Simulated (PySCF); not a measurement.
F₂, charge +1, doublet, at a GFN2-xTB geometry (a state made from the parent by changing its charge; the spin is typed, not shown lowest); PySCF with B3LYP/6-31G*, IEF-PCM(2-propanol).

Here is a job for PySCF.
```python
from pyscf import gto, scf, dft, solvent

mol = gto.M(
    atom='''
F    -0.000000   -0.000000   -0.646773
F     0.000000    0.000000    0.646773
''',
    basis='6-31g*',
    charge=1,
    spin=1,
    verbose=4,
)

mf = dft.UKS(mol)
mf.xc = 'b3lyp'
mf = mf.PCM()
mf.with_solvent.method = 'IEF-PCM'
mf.with_solvent.eps = 19.264
mf.with_solvent.vdw_scale = 1.1
mf.kernel()
```

The log (banner, timings and long lists left out):

```
PySCF version 2.14.0

[INPUT] verbose = 4
[INPUT] num. atoms = 2
[INPUT] num. electrons = 17
[INPUT] charge = 1
[INPUT] spin (= nelec alpha-beta = 2S) = 1
[INPUT] symmetry False subgroup None
[INPUT] Mole.unit = angstrom
[INPUT] Symbol           X                Y                Z      unit          X                Y                Z       unit  Magmom
[INPUT]  1 F      0.000000000000   0.000000000000  -0.646773000000 AA    0.000000000000   0.000000000000  -1.222223834763 Bohr   0.0
[INPUT]  2 F      0.000000000000   0.000000000000   0.646773000000 AA    0.000000000000   0.000000000000   1.222223834763 Bohr   0.0

nuclear repulsion = 33.1363199179001
number of shells = 12
number of NR pGTOs = 54
number of NR cGTOs = 28
basis = 6-31g*
ecp = {}

******** <class 'pyscf.solvent._attach_solvent.PCMUKS'> ********
method = PCMUKS
initial guess = minao
damping factor = 0
level_shift factor = 0
DIIS = <class 'pyscf.scf.diis.CDIIS'>
diis_start_cycle = 1
diis_space = 8
diis_damp = 0
SCF conv_tol = 1e-09
SCF conv_tol_grad = None
SCF max_cycles = 50
direct_scf = True
direct_scf_tol = 1e-13
number electrons alpha = 9  beta = 8
XC library pyscf.dft.libxc version 7.1.2
    S. Lehtola, C. Steigemann, M. J. T. Oliveira, and M. A. L. Marques,  SoftwareX 7, 1–5 (2018)
XC functionals = b3lyp
    P. J. Stephens, F. J. Devlin, C. F. Chabalowski, and M. J. Frisch,  J. Phys. Chem. 98, 11623 (1994)
radial grids:
    Treutler-Ahlrichs [JCP 102, 346 (1995); DOI:10.1063/1.469408] (M4) radial grids

becke partition: Becke, JCP 88, 2547 (1988); DOI:10.1063/1.454033
pruning grids: <function nwchem_prune>
grids dens level: 3
symmetrized grids: False
atomic radii adjust function: <function treutler_atomic_radii_adjust>
small_rho_cutoff = 0
******** <class 'pyscf.solvent.pcm.PCM'> (In testing) ********

WARN: PCM is an experimental feature. It is still in testing.
Features and APIs may be changed in the future.

lebedev_order = 29 (302 grids per sphere)
eps = 19.264
frozen = False
Set gradient conv threshold to 3.16228e-05
tot grids = 28528
PCM E_diel = -0.000360463554536146
Solvent Energy = -0.000360463554536146
init E= -199.674751470375

PCM E_diel = -0.136658997695492
Solvent Energy = -0.136658997695492
cycle= 1 E= -199.007922539553  delta_E= 0.667  |g|= 0.414  |ddm|= 1.21
PCM E_diel = -0.13399126735404
Solvent Energy = -0.13399126735404
cycle= 2 E= -199.042175269719  delta_E= -0.0343  |g|= 0.264  |ddm|= 0.379
PCM E_diel = -0.134702024403169
Solvent Energy = -0.134702024403169
cycle= 3 E= -199.06508042359  delta_E= -0.0229  |g|= 0.012  |ddm|= 0.154
PCM E_diel = -0.134756686467112
Solvent Energy = -0.134756686467112
cycle= 4 E= -199.065131885485  delta_E= -5.15e-05  |g|= 0.00346  |ddm|= 0.00945
PCM E_diel = -0.134739373018586
Solvent Energy = -0.134739373018586
cycle= 5 E= -199.065136387164  delta_E= -4.5e-06  |g|= 0.000301  |ddm|= 0.00225
PCM E_diel = -0.13474007471382
Solvent Energy = -0.13474007471382
cycle= 6 E= -199.06513644088  delta_E= -5.37e-08  |g|= 1.93e-05  |ddm|= 0.000317
PCM E_diel = -0.134740097986237
Solvent Energy = -0.134740097986237
cycle= 7 E= -199.06513644118  delta_E= -3e-10  |g|= 1.86e-06  |ddm|= 2.35e-05
PCM E_diel = -0.134740091698067
Solvent Energy = -0.134740091698067
Extra cycle  E= -199.065136441186  delta_E= -5.4e-12  |g|= 7.26e-07  |ddm|= 4.01e-06
converged SCF energy = -199.065136441186  <S^2> = 0.75222319  2S+1 = 2.002222
```
